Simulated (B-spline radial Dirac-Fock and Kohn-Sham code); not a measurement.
**EELS cross sections of the Er N1 edge**

System: atomic erbium, 1s2 2s2 2p6 3s2 3p6 3d10 4s2 4p6 4d10 4f12 5s2 5p6 6s2. These are calculated numbers from a B-spline atomic structure program; the model is the first Born approximation with generalised oscillator strengths from a Dirac-Hartree-Slater potential (longitudinal and transverse terms; continuum final states only, so no white lines or fine structure). The edge is taken at 449.8 eV (tabulated value).

Edge shape dσ/dE in barn per eV:

```csv
E − edge (eV),"120 kV, 10 mrad","120 kV, 50 mrad","120 kV, 100 mrad"
1,4.25,8.61,10.4
3,4.21,8.47,10.2
6,4.14,8.34,10.1
10,4.04,8.25,10.2
15,3.93,8.15,10.3
20,3.84,8.02,10.3
30,3.68,7.68,9.99
40,3.55,7.32,9.58
50,3.41,6.97,9.13
65,3.18,6.47,8.47
80,2.96,6.06,7.90
100,2.71,5.63,7.31
125,2.43,5.21,6.75
150,2.19,4.85,6.30
200,1.78,4.26,5.65
250,1.45,3.73,5.11
300,1.20,3.25,4.63
```

For the first setting the maximum lies 1 eV above the edge. The intensity 300 eV above the edge is 28 % of the maximum.
